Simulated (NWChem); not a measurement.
# AlH$_{4}$SO$_{2}$F; SMILES of its parts S.[Al]([OH])([F])[OH]

```xyz
9

Al     0.1067    -0.5897     0.1291
F     -1.0743    -0.7006    -1.0581
O     -0.4071    -0.4881     1.7659
H     -0.2953    -1.2084     2.3881
O      1.6432    -1.2544    -0.1968
H      1.9175    -1.5311    -1.0718
S      0.2086     1.9330     0.0530
H     -1.0060     1.9817    -0.5398
H     -0.3118     1.8141     1.2996
```
Atoms are numbered in this order, from 1.

All runs: NWChem. Pople sets run with spherical d functions. The geometry was optimised at PBE0/def2-SVP. Isolated, static molecule.

GIAO at Hartree-Fock/6-31G*: principal shieldings of O5 are 305.6, 313.0, 362.5 ppm; an isolated water molecule has σ = 327.2 ppm at the same levels.

Q: Find the isotropic 17O shift, its principal values, the span and the skew.

A: 
1. σ(iso) = one third of the sum = 327.0 ppm.
2. δ = σ(reference) − σ = 0.2 ppm against water.
3. δ11, δ22, δ33 = 21.6, 14.2, -35.3 ppm.
4. Span Ω = δ11 − δ33 = 56.9 ppm; skew κ = 3(δ22 − δ(iso))/Ω = 0.74.
